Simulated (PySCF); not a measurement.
A side-by-side comparison of computed properties.

First species: C₄H₄F (charge +1).
InChI=1S/C4H4F/c1-3-2-4(3)5/h2H,1H3/q+1

Second species: ClH₆NSi₂.
InChI=1S/ClH6NSi2/c1-3-4-2/h2-4H2

Levels: PBE0/def2-SVPD for HOMO energy, LUMO energy, HOMO–LUMO gap, static isotropic polarisability and electronic spatial extent ⟨r²⟩ about the centre of nuclear charge; TDDFT PBE0/def2-SVPD for lowest singlet excitation; TDA PBE0/def2-SVPD for lowest triplet excitation (Tamm–Dancoff); GFN2-xTB for rotational constant A and rotational constant C. Geometries: GFN2-xTB. Each species is one conformer at its optimised geometry, gas phase, non-relativistic unless stated; the electronic structure was computed with PySCF and density fitting.

The conformers computed, where there is a choice (atom-mapped SMILES and torsion angles):
- `[NH2:1][SiH2:2][SiH2:3][Cl:4]`: N1–Si2–Si3–Cl4 -105°, H–N1–Si2–Si3 -170°, H–N1–Si2–Si3 51°

Values for the first species:

```
HOMO energy                                                       : -16.00 eV
LUMO energy                                                       : -7.39 eV
HOMO–LUMO gap                                                     : 8.61 eV
Lowest singlet excitation                                         : 6.70 eV
Lowest triplet excitation (Tamm–Dancoff)                          : 6.01 eV
Static isotropic polarisability                                   : 38.6 au
Electronic spatial extent ⟨r²⟩ about the centre of nuclear charge : 396 bohr²
Rotational constant A                                             : 12.516 GHz
Rotational constant C                                             : 2.926 GHz
```

**Question.** Estimate the same properties for the second species, and the change in each.

**Answer.** 
| property | first | second | second less first |
| --- | --- | --- | --- |
| HOMO energy | -16.00 eV | -7.57 eV | +8.43 eV |
| LUMO energy | -7.39 eV | -0.58 eV | +6.81 eV |
| HOMO–LUMO gap | 8.61 eV | 6.99 eV | -1.62 eV |
| lowest singlet excitation | 6.70 eV | 5.61 eV | -1.09 eV |
| lowest triplet excitation (Tamm–Dancoff) | 6.01 eV | 5.24 eV | -0.77 eV |
| static isotropic polarisability | 38.6 au | 77.1 au | +38.5 au |
| electronic spatial extent ⟨r²⟩ about the centre of nuclear charge | 396 bohr² | 865 bohr² | +469 bohr² |
| rotational constant A | 12.516 GHz | 7.209 GHz | -5.307 GHz |
| rotational constant C | 2.926 GHz | 1.414 GHz | -1.512 GHz |

On the first: The principal polarisabilities are 26.9, 39.5 and 49.5 au; their mean is the isotropic value. The polarisability is 5.72 Å³ as a volume (1 au = 0.148185 Å³), or 1.07 au for each of the 36 electrons.

On the second: The vertical singlet–triplet gap S1 − T1 is 0.37 eV (TDDFT singlet less Tamm–Dancoff triplet). In wavenumbers S1 is 45200 cm⁻¹ (1 eV = 8065.54 cm⁻¹). GFN2-xTB frequencies show an imaginary mode (21i cm⁻¹), so this geometry is no minimum at that level.

Of two timed runs behind this (TDDFT PBE0/def2-SVPD; inputs of 9 to 10 atoms), the shorter took 9 s of wall time and the longer 20 s, on one thread of Arm Neoverse V1 (where recorded). Some hosts were shared with other jobs, which can slow a run.
